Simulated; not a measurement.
Species: the americium ion Am88+. Configuration: [He] 2s2 2p3.

Method: scalar-relativistic Kohn-Sham, r2SCAN, spin-polarised, spherical densities, finite nucleus; open shells are filled with parallel spins first (spin-orbit coupling, left out, can overturn this in heavy ions); meta-GGA in the generalised Kohn-Sham scheme; Fermi nuclear charge, rms radius 5.9048 fm; computed with a radial shooting solver on a logarithmic mesh with Libxc functionals.

Energy parts (hartree):
part                       energy
total                 -16334.4448
kinetic                21272.6312
electron-nucleus      -38079.7988
Hartree                  618.5079
exchange-correlation    -145.7851

Orbitals (lengths in bohr, moments of r in powers of bohr; r(max) is where P^2 peaks):
orbital  occ.  eigenvalue (hartree)    r(max)
1s up       1             -5018.514  0.007655
1s down     1             -5014.683  0.007652
2s up       1             -1240.157   0.04527
2s down     1             -1233.983   0.04533
2p up       3             -1087.382   0.03873
2p down     0             -1080.276   0.03883
3s up       0             -514.8778    0.1215
3s down     0             -511.0829    0.1212
3p up       0             -470.3753    0.1222
3p down     0             -466.1892    0.1218

The highest occupied level is 2p up at -29589 eV. Spin moment in Bohr magnetons: 3. For comparison, the ionisation energy in NIST's Atomic Spectra Database is 28500 eV (theoretical). In exact Kohn-Sham theory the highest level is minus the ionisation energy; the functional's error, spin-orbit coupling or QED terms that a run lacks, the filling of open shells and the uncertainty of a tabulated value can all part the two. Summed over all electrons, <r^2> = 0.01625 bohr^2, which gives a Langevin (diamagnetic) susceptibility term of -0.0129 x 10^-6 cm^3/mol. The density falls to 0.001 e/bohr^3 at r = 0.24 bohr.

Cost: the calculation behind this needed 0.1 s on one thread (processor not recorded).
